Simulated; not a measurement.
A made-up structure of C$_{2}$H$_{5}$NSi, singlet:

```xyz
9
angstrom
N -1.0760 1.0737 -1.8991
Si -0.3484 0.3935 -0.6592
C 0.8872 0.0681 0.6324
C -0.3904 -0.9103 0.5832
H -0.6531 1.8761 -2.3491
H 1.8386 -0.4032 0.3993
H -1.9345 0.7553 -1.4496
H -0.1666 -1.9425 0.3265
H -1.0478 -0.8478 1.4465
```

It is relaxed with PBE-D4/def2-SVP and then PBE0-D4/def2-TZVP. Atoms count as bonded within 1.22 times the sum of their covalent radii (H–H: 0.88 Å). The end point is not checked to be a true minimum.

Does its bonding change? (Judge from chemistry; the calculation decides.)

Computed: Yes. Formed: none; broken: Si2–C4.

Where it ends: The first stage lowers the energy by 3.99 eV in 28 steps. It ends as C₂H₅NSi ([CH2][CH][Si][NH2]):
```xyz
9
angstrom
N -0.9745 1.4628 -1.6607
Si -1.4778 0.6181 -0.2611
C 0.0521 -0.4540 -0.0244
C 0.0797 -1.3061 1.0026
H -0.0951 1.3477 -2.1431
H 0.9230 -0.4189 -0.6826
H -1.5590 2.1554 -2.1007
H 0.9222 -1.9609 1.2114
H -0.7616 -1.3814 1.6895
```

Labels in which every atom is bracketed show which atoms are joined, not bond orders.

For scale, one of the runs: PBE0-D4/def2-TZVP relaxation, 160 basis functions, launched by `dft run in.yaml --threads 2 --pin off --events-out ev --progress --plain --max-ram 4352MiB`. Hardware: 2 CPU threads of an Arm Neoverse V2, shared host. Wall time about 21 s.
